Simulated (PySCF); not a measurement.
PySCF input file for C2H6BO3, SMILES COB([O])OC, multiplicity 2, B3LYP/def2-TZVP. Geometry optimised at PBE0-D3(BJ)/def2-SVP. The isomer is the one that the SMILES or the coordinates give; other isomers of the formula were not compared. One conformer was computed; it need not be the lowest.

```python
import numpy as np
from pyscf import gto, scf, dft, lo
from pyscf.data import radii
from pyscf.prop.polarizability import uks as pol

mol = gto.M(
    atom='''
    C     0.72805582    2.10025511    0.00000000
    O     0.70102730    0.69414772    0.00000000
    B    -0.45929955   -0.01848941    0.00000000
    O    -1.64841634    0.66303715   -0.00000000
    O    -0.48712939   -1.36810937    0.00000000
    C     0.69132659   -2.13505253    0.00000000
    H     0.23476455    2.51665013   -0.89389769
    H     0.23476456    2.51665013    0.89389768
    H     1.77908002    2.42067859   -0.00000000
    H     0.70734859   -2.78053572   -0.89211145
    H     0.70734859   -2.78053572    0.89211143
    H     1.59304441   -1.50427980   -0.00000001
    ''',
    basis='def2-TZVP',
    charge=0,
    spin=1,
    max_memory=1600,
    verbose=4,
)
mf = dft.UKS(mol, xc='b3lyp').density_fit(auxbasis='def2-universal-jkfit')
mf.grids.level = 3
mf.conv_tol = 1e-10
mf.max_cycle = 100
mf.kernel()
fine, coarse = mf.grids, dft.Grids(mol).set(level=1).build(with_non0tab=True)
for _ in range(3):  # follow internal instabilities
    mf.grids = coarse
    mo, _, stable, _ = mf.stability(return_status=True, nroots=4)
    mf.grids = fine
    if stable:
        break
    mf.kernel(mf.make_rdm1(mo, mf.mo_occ))
mf.analyze()

# [left out here: the lines that compute and print the populations, bond orders and multipoles]
```

Log of the run:

```
PySCF version 2.14.0

[INPUT] verbose = 4
[INPUT] num. atoms = 12
[INPUT] num. electrons = 47
[INPUT] charge = 0
[INPUT] spin (= nelec alpha-beta = 2S) = 1
[INPUT] symmetry False subgroup None
[INPUT] Mole.unit = angstrom
[INPUT] Symbol           X                Y                Z      unit          X                Y                Z       unit  Magmom
[INPUT]  1 C      0.728055820000   2.100255110000   0.000000000000 AA    1.375826103196   3.968906949618   0.000000000000 Bohr   0.0
[INPUT]  2 O      0.701027300000   0.694147720000   0.000000000000 AA    1.324749602843   1.311749080791   0.000000000000 Bohr   0.0
[INPUT]  3 B     -0.459299550000  -0.018489410000   0.000000000000 AA   -0.867950358636  -0.034939921105   0.000000000000 Bohr   0.0
[INPUT]  4 O     -1.648416340000   0.663037150000   0.000000000000 AA   -3.115055421858   1.252958623912   0.000000000000 Bohr   0.0
[INPUT]  5 O     -0.487129390000  -1.368109370000   0.000000000000 AA   -0.920541134326  -2.585352017751   0.000000000000 Bohr   0.0
[INPUT]  6 C      0.691326590000  -2.135052530000   0.000000000000 AA    1.306417917729  -4.034664543260   0.000000000000 Bohr   0.0
[INPUT]  7 H      0.234764550000   2.516650130000  -0.893897690000 AA    0.443640703257   4.755779497051  -1.689221817481 Bohr   0.0
[INPUT]  8 H      0.234764560000   2.516650130000   0.893897680000 AA    0.443640722154   4.755779497051   1.689221798584 Bohr   0.0
[INPUT]  9 H      1.779080020000   2.420678590000   0.000000000000 AA    3.361973991486   4.574419570698   0.000000000000 Bohr   0.0
[INPUT] 10 H      0.707348590000  -2.780535720000  -0.892111450000 AA    1.336695109697  -5.254450990370  -1.685846313089 Bohr   0.0
[INPUT] 11 H      0.707348590000  -2.780535720000   0.892111430000 AA    1.336695109697  -5.254450990370   1.685846275294 Bohr   0.0
[INPUT] 12 H      1.593044410000  -1.504279800000  -0.000000010000 AA    3.010417639169  -2.842676836716  -0.000000018897 Bohr   0.0

nuclear repulsion = 231.862238884004
number of shells = 90
number of NR pGTOs = 324
number of NR cGTOs = 222
basis = def2-TZVP
ecp = {}


[settings echo left out]
init E= -331.071986368754
  alpha nocc = 24  HOMO = -0.371148104151545  LUMO = -0.0155650456425651
  beta  nocc = 23  HOMO = -0.383976470165915  LUMO = -0.371148104151543

WARN: HOMO -0.371148104151545 >= LUMO -0.371148104151543

cycle= 1 E= -330.130805027617  delta_E= 0.941  |g|= 0.855  |ddm|= 1.81
  alpha nocc = 24  HOMO = 0.012056036042922  LUMO = 0.0302668529378265
  beta  nocc = 23  HOMO = 0.0139230613882207  LUMO = 0.0170034280836772
  HOMO = 0.0139230613882  LUMO = 0.0170034280837  gap/eV = 0.08382
cycle= 2 E= -324.861352598612  delta_E= 5.27  |g|=  2.7  |ddm|= 32.3
  alpha nocc = 24  HOMO = -0.254925928090429  LUMO = 0.00663315091247441
  beta  nocc = 23  HOMO = -0.253162014084087  LUMO = -0.231652432301068
  HOMO = -0.253162014084  LUMO = -0.231652432301  gap/eV = 0.58531
cycle= 3 E= -330.343548232351  delta_E= -5.48  |g|= 0.534  |ddm|= 32.2
  alpha nocc = 24  HOMO = -0.191240464791573  LUMO = 0.00126022967661044
  beta  nocc = 23  HOMO = -0.199547238607588  LUMO = -0.188619085746013
  HOMO = -0.191240464792  LUMO = -0.188619085746  gap/eV = 0.07133
cycle= 4 E= -330.308792125237  delta_E= 0.0348  |g|= 0.75  |ddm|= 0.841
  alpha nocc = 24  HOMO = -0.251336113829917  LUMO = 0.0109686769633086
  beta  nocc = 23  HOMO = -0.229091028963211  LUMO = -0.185748203840792
  HOMO = -0.229091028963  LUMO = -0.185748203841  gap/eV = 1.17942
cycle= 5 E= -330.483095174395  delta_E= -0.174  |g|= 0.341  |ddm|= 0.244
  alpha nocc = 24  HOMO = -0.295674779277322  LUMO = 0.0219710394831729
  beta  nocc = 23  HOMO = -0.269749740016721  LUMO = -0.18510683582106
  HOMO = -0.269749740017  LUMO = -0.185106835821  gap/eV = 2.30325
cycle= 6 E= -330.518238442674  delta_E= -0.0351  |g|= 0.221  |ddm|= 0.151
  alpha nocc = 24  HOMO = -0.311386981161282  LUMO = 0.0242661228311825
  beta  nocc = 23  HOMO = -0.294737012813645  LUMO = -0.18761118010428
  HOMO = -0.294737012814  LUMO = -0.187611180104  gap/eV = 2.91504
cycle= 7 E= -330.538336671644  delta_E= -0.0201  |g|= 0.0644  |ddm|= 0.123
  alpha nocc = 24  HOMO = -0.303137275617079  LUMO = 0.0251088210257748
  beta  nocc = 23  HOMO = -0.298500227094693  LUMO = -0.183106153047436
  HOMO = -0.298500227095  LUMO = -0.183106153047  gap/eV = 3.14003
cycle= 8 E= -330.540282136152  delta_E= -0.00195  |g|= 0.0139  |ddm|= 0.0458
  alpha nocc = 24  HOMO = -0.303587029814985  LUMO = 0.0244817937267321
  beta  nocc = 23  HOMO = -0.300507165823472  LUMO = -0.183384329390542
  HOMO = -0.300507165823  LUMO = -0.183384329391  gap/eV = 3.18707
cycle= 9 E= -330.540352612331  delta_E= -7.05e-05  |g|= 0.0064  |ddm|= 0.0125
  alpha nocc = 24  HOMO = -0.303285656519517  LUMO = 0.0245697522827939
  beta  nocc = 23  HOMO = -0.300847951814631  LUMO = -0.183340344686524
  HOMO = -0.300847951815  LUMO = -0.183340344687  gap/eV = 3.19754
cycle= 10 E= -330.540364778778  delta_E= -1.22e-05  |g|= 0.00324  |ddm|= 0.00451
[...]
pop of  3 O 2s        0.87339 | 0.85972
pop of  3 O 3s        0.00239 | 0.00289
pop of  3 O 4s        0.00047 | 0.00055
pop of  3 O 5s        0.00001 | 0.00001
pop of  3 O 2px       0.87594 | 0.60445
pop of  3 O 2py       0.93331 | 0.27328
pop of  3 O 2pz       0.91143 | 0.89598
pop of  3 O 3px       0.00045 | 0.00036
pop of  3 O 3py       0.00156 | 0.00115
pop of  3 O 3pz       0.00084 | 0.00113
pop of  3 O 4px       0.00010 | 0.00009
pop of  3 O 4py       0.00008 | 0.00009
pop of  3 O 4pz       0.00003 | 0.00004
pop of  3 O 3dxy      0.00233 | 0.00223
pop of  3 O 3dyz      0.00025 | 0.00023
pop of  3 O 3dz^2     0.00101 | 0.00080
pop of  3 O 3dxz      0.00088 | 0.00085
pop of  3 O 3dx2-y2    0.00134 | 0.00076
pop of  3 O 4dxy      0.00026 | 0.00022
pop of  3 O 4dyz      0.00002 | 0.00002
pop of  3 O 4dz^2     0.00010 | 0.00010
pop of  3 O 4dxz      0.00006 | 0.00006
pop of  3 O 4dx2-y2    0.00014 | 0.00010
pop of  3 O 4f-3      0.00008 | 0.00022
pop of  3 O 4f-2      0.00000 | 0.00004
pop of  3 O 4f-1      0.00005 | 0.00002
pop of  3 O 4f+0      0.00006 | 0.00002
pop of  3 O 4f+1      0.00010 | 0.00006
pop of  3 O 4f+2      0.00000 | 0.00002
pop of  3 O 4f+3      0.00001 | 0.00001
pop of  4 O 1s        0.99997 | 0.99997
pop of  4 O 2s        0.76741 | 0.76271
pop of  4 O 3s        0.00172 | 0.00173
pop of  4 O 4s        0.00035 | 0.00035
pop of  4 O 5s        0.00001 | 0.00001
pop of  4 O 2px       0.78572 | 0.78336
pop of  4 O 2py       0.75197 | 0.74550
pop of  4 O 2pz       0.88392 | 0.88559
pop of  4 O 3px       0.00242 | 0.00245
pop of  4 O 3py       0.00192 | 0.00189
pop of  4 O 3pz       0.00178 | 0.00186
pop of  4 O 4px       0.00012 | 0.00012
pop of  4 O 4py       0.00017 | 0.00017
pop of  4 O 4pz       0.00019 | 0.00020
pop of  4 O 3dxy      0.00089 | 0.00082
pop of  4 O 3dyz      0.00050 | 0.00048
pop of  4 O 3dz^2     0.00120 | 0.00118
pop of  4 O 3dxz      0.00054 | 0.00055
pop of  4 O 3dx2-y2    0.00155 | 0.00149
pop of  4 O 4dxy      0.00003 | 0.00003
pop of  4 O 4dyz      0.00004 | 0.00005
pop of  4 O 4dz^2     0.00014 | 0.00014
pop of  4 O 4dxz      0.00004 | 0.00004
pop of  4 O 4dx2-y2    0.00011 | 0.00011
pop of  4 O 4f-3      0.00028 | 0.00028
pop of  4 O 4f-2      0.00002 | 0.00002
pop of  4 O 4f-1      0.00013 | 0.00012
pop of  4 O 4f+0      0.00008 | 0.00008
pop of  4 O 4f+1      0.00006 | 0.00006
pop of  4 O 4f+2      0.00002 | 0.00002
pop of  4 O 4f+3      0.00006 | 0.00006
pop of  5 C 1s        0.99994 | 0.99994
pop of  5 C 2s        0.50646 | 0.50604
pop of  5 C 3s        0.00169 | 0.00169
pop of  5 C 4s        0.00054 | 0.00054
pop of  5 C 5s        0.00004 | 0.00004
pop of  5 C 2px       0.44334 | 0.44226
pop of  5 C 2py       0.51620 | 0.51307
pop of  5 C 2pz       0.57110 | 0.57101
pop of  5 C 3px       0.00327 | 0.00321
pop of  5 C 3py       0.00208 | 0.00206
pop of  5 C 3pz       0.00167 | 0.00170
pop of  5 C 4px       0.00027 | 0.00028
pop of  5 C 4py       0.00025 | 0.00025
pop of  5 C 4pz       0.00016 | 0.00016
pop of  5 C 3dxy      0.00130 | 0.00129
pop of  5 C 3dyz      0.00108 | 0.00109
pop of  5 C 3dz^2     0.00092 | 0.00092
pop of  5 C 3dxz      0.00082 | 0.00084
pop of  5 C 3dx2-y2    0.00094 | 0.00094
pop of  5 C 4dxy      0.00007 | 0.00007
pop of  5 C 4dyz      0.00009 | 0.00010
pop of  5 C 4dz^2     0.00008 | 0.00008
pop of  5 C 4dxz      0.00001 | 0.00001
pop of  5 C 4dx2-y2    0.00019 | 0.00020
pop of  5 C 4f-3      0.00038 | 0.00038
pop of  5 C 4f-2      0.00003 | 0.00003
pop of  5 C 4f-1      0.00072 | 0.00072
pop of  5 C 4f+0      0.00001 | 0.00001
pop of  5 C 4f+1      0.00003 | 0.00003
pop of  5 C 4f+2      0.00003 | 0.00003
pop of  5 C 4f+3      0.00003 | 0.00003
pop of  6 H 1s        0.44140 | 0.44159
pop of  6 H 2s        0.00244 | 0.00241
pop of  6 H 3s        0.00139 | 0.00139
pop of  6 H 2px       0.00012 | 0.00011
pop of  6 H 2py       0.00012 | 0.00012
pop of  6 H 2pz       0.00031 | 0.00031
pop of  7 H 1s        0.44140 | 0.44159
pop of  7 H 2s        0.00244 | 0.00241
pop of  7 H 3s        0.00139 | 0.00139
pop of  7 H 2px       0.00012 | 0.00011
pop of  7 H 2py       0.00012 | 0.00012
pop of  7 H 2pz       0.00031 | 0.00031
pop of  8 H 1s        0.43398 | 0.43495
pop of  8 H 2s        0.00252 | 0.00252
pop of  8 H 3s        0.00139 | 0.00139
pop of  8 H 2px       0.00038 | 0.00038
pop of  8 H 2py       0.00007 | 0.00006
pop of  8 H 2pz       0.00003 | 0.00003
pop of  9 H 1s        0.43899 | 0.43864
pop of  9 H 2s        0.00237 | 0.00237
pop of  9 H 3s        0.00136 | 0.00136
pop of  9 H 2px       0.00006 | 0.00007
pop of  9 H 2py       0.00016 | 0.00016
pop of  9 H 2pz       0.00029 | 0.00029
pop of  10 H 1s        0.43899 | 0.43864
pop of  10 H 2s        0.00237 | 0.00237
pop of  10 H 3s        0.00136 | 0.00136
pop of  10 H 2px       0.00006 | 0.00007
pop of  10 H 2py       0.00016 | 0.00016
pop of  10 H 2pz       0.00029 | 0.00029
pop of  11 H 1s        0.43951 | 0.43978
pop of  11 H 2s        0.00254 | 0.00254
pop of  11 H 3s        0.00142 | 0.00142
pop of  11 H 2px       0.00033 | 0.00033
pop of  11 H 2py       0.00022 | 0.00023
pop of  11 H 2pz       0.00004 | 0.00004
In total            24.00000 | 23.00000
 [note: PySCF takes these on meta-Lowdin orbitals]
 ** Mulliken atomic charges   ( Nelec_alpha | Nelec_beta ) **
charge of  0C =     -0.10326  (     3.05130      3.05196 )
charge of  1O =     -0.39530  (     4.22701      4.16829 )
charge of  2B =      0.57009  (     2.19742      2.23249 )
charge of  3O =     -0.25217  (     4.60667      3.64549 )
charge of  4O =     -0.39484  (     4.20339      4.19144 )
charge of  5C =     -0.10277  (     3.05376      3.04901 )
charge of  6H =      0.10829  (     0.44578      0.44594 )
charge of  7H =      0.10829  (     0.44578      0.44594 )
charge of  8H =      0.12229  (     0.43837      0.43934 )
charge of  9H =      0.11390  (     0.44322      0.44288 )
charge of  10H =      0.11390  (     0.44322      0.44288 )
charge of  11H =      0.11158  (     0.44407      0.44435 )
Dipole moment(X, Y, Z, Debye):  2.16972,  0.45396,  0.00000
Mulliken charges [-0.1598 -0.3126  0.383  -0.1834 -0.2845 -0.1482  0.119   0.119   0.1222
  0.1157  0.1157  0.1138] spin [ 5.000e-04  6.080e-02 -3.000e-02  9.534e-01  9.000e-03  6.500e-03
  3.000e-04  3.000e-04 -1.000e-03  4.000e-04  4.000e-04 -4.000e-04]
lowdin charges [-0.3017  0.3424 -1.0952  0.3285  0.3474 -0.2983  0.1134  0.1134  0.1126
  0.1105  0.1105  0.1166] spin [ 3.800e-03  5.200e-02  7.500e-02  8.539e-01  9.700e-03  4.900e-03
  3.000e-04  3.000e-04 -5.000e-04  3.000e-04  3.000e-04  1.000e-04]
meta_lowdin charges [-0.1033 -0.3953  0.5701 -0.2522 -0.3948 -0.1028  0.1083  0.1083  0.1223
  0.1139  0.1139  0.1116] spin [-7.000e-04  5.870e-02 -3.510e-02  9.612e-01  1.200e-02  4.800e-03
 -2.000e-04 -2.000e-04 -1.000e-03  3.000e-04  3.000e-04 -3.000e-04]
bond order C1-O2: Mayer 0.914, Wiberg (Lowdin) 1.414
bond order C1-B3: Mayer 0.026, Wiberg (Lowdin) 0.254
bond order O2-B3: Mayer 1.203, Wiberg (Lowdin) 1.793
bond order O2-O4: Mayer 0.056, Wiberg (Lowdin) 0.137
bond order B3-O4: Mayer 1.249, Wiberg (Lowdin) 2.026
bond order B3-O5: Mayer 1.279, Wiberg (Lowdin) 1.848
bond order O4-O5: Mayer 0.010, Wiberg (Lowdin) 0.108
bond order B3-C6: Mayer 0.042, Wiberg (Lowdin) 0.265
bond order O5-C6: Mayer 0.890, Wiberg (Lowdin) 1.405
bond order C1-H7: Mayer 0.973, Wiberg (Lowdin) 0.930
bond order C1-H8: Mayer 0.973, Wiberg (Lowdin) 0.930
bond order C1-H9: Mayer 0.971, Wiberg (Lowdin) 0.936
bond order C6-H10: Mayer 0.973, Wiberg (Lowdin) 0.937
bond order C6-H11: Mayer 0.973, Wiberg (Lowdin) 0.937
bond order C6-H12: Mayer 0.969, Wiberg (Lowdin) 0.917
dipole / D [2.1697 0.454  0.    ] traceless quadrupole (Buckingham) / D A [[-6.4705  0.0289  0.    ]
 [ 0.0289  6.7325 -0.    ]
 [ 0.     -0.     -0.262 ]]
ESP charges [-0.3631 -0.2452  0.7205 -0.339  -0.3304 -0.2913  0.1542  0.1542  0.1551
  0.145   0.145   0.0949]
Isotropic polarizability 48.9024646085
Polarizability anisotropy 16.0384919599
```

The calculation finished and met its thresholds.

Cost: about 9 core-minutes (a rough figure).
